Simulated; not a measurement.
Results of a calculation; reference values are marked as such.
Cs II, configuration [Kr] 4d10 5s2 5p5 6p1 (not the ground configuration).

Level of theory: Dirac Kohn-Sham, B86b exchange with PBE correlation, spin-unpolarised, spherical densities, finite nucleus; open shells are shared between the two j in proportion to 2j + 1; Fermi nuclear charge, rms radius 4.8041 fm (a radial shooting solver on a logarithmic mesh with Libxc functionals).

Energy parts (hartree):
| part | energy |
|---|---|
| total | -7790.0371 |
| kinetic | 8295.2558 |
| electron-nucleus | -18919.5229 |
| Hartree | 3027.3320 |
| exchange-correlation | -193.1020 |

Orbitals (lengths in bohr, moments of r in powers of bohr; r(90%) holds 90 % of the orbital's charge):
1s1/2: occ. 2; eigenvalue (hartree) -1315.044; r(90%) 0.0470; <r> 0.02611
2s1/2: occ. 2; eigenvalue (hartree) -206.5631; r(90%) 0.173; <r> 0.1117
2p1/2: occ. 2; eigenvalue (hartree) -194.3573; r(90%) 0.154; <r> 0.09402
2p3/2: occ. 4; eigenvalue (hartree) -181.4088; r(90%) 0.162; <r> 0.09991
3s1/2: occ. 2; eigenvalue (hartree) -43.28344; r(90%) 0.439; <r> 0.2987
3p1/2: occ. 2; eigenvalue (hartree) -38.18355; r(90%) 0.434; <r> 0.2887
3p3/2: occ. 4; eigenvalue (hartree) -35.70209; r(90%) 0.451; <r> 0.3004
3d3/2: occ. 4; eigenvalue (hartree) -26.74050; r(90%) 0.426; <r> 0.2713
3d5/2: occ. 6; eigenvalue (hartree) -26.21374; r(90%) 0.431; <r> 0.2751
4s1/2: occ. 2; eigenvalue (hartree) -8.51069; r(90%) 1.000; <r> 0.6946
4p1/2: occ. 2; eigenvalue (hartree) -6.68016; r(90%) 1.05; <r> 0.7204
4p3/2: occ. 4; eigenvalue (hartree) -6.17392; r(90%) 1.09; <r> 0.7478
4d3/2: occ. 4; eigenvalue (hartree) -3.19688; r(90%) 1.25; <r> 0.8296
4d5/2: occ. 6; eigenvalue (hartree) -3.11276; r(90%) 1.27; <r> 0.8399
5s1/2: occ. 2; eigenvalue (hartree) -1.36758; r(90%) 2.46; <r> 1.709
5p1/2: occ. 1.66667; eigenvalue (hartree) -0.90728; r(90%) 2.84; <r> 1.943
5p3/2: occ. 3.33333; eigenvalue (hartree) -0.84130; r(90%) 2.96; <r> 2.024
5d3/2: occ. 0; eigenvalue (hartree) -0.27739; r(90%) 4.97; <r> 3.187
5d5/2: occ. 0; eigenvalue (hartree) -0.27236; r(90%) 5.05; <r> 3.236
6s1/2: occ. 0; eigenvalue (hartree) -0.29028; r(90%) 6.44; <r> 4.478
6p1/2: occ. 0.333333; eigenvalue (hartree) -0.20523; r(90%) 7.73; <r> 5.414
6p3/2: occ. 0.666667; eigenvalue (hartree) -0.19773; r(90%) 7.94; <r> 5.576

The highest occupied level is 6p3/2 at -5.380 eV. The configuration is held as typed, so some empty levels lie below it. The electron density at the nucleus is 2.963e+05 e/bohr^3. Summed over all electrons, <r^2> = 77.86 bohr^2, which gives a Langevin (diamagnetic) susceptibility term of -61.7 x 10^-6 cm^3/mol. The density falls to 0.001 e/bohr^3 at r = 4.66 bohr.

The calculation behind this needed 0.15 s (wall time) on one thread (processor not recorded).
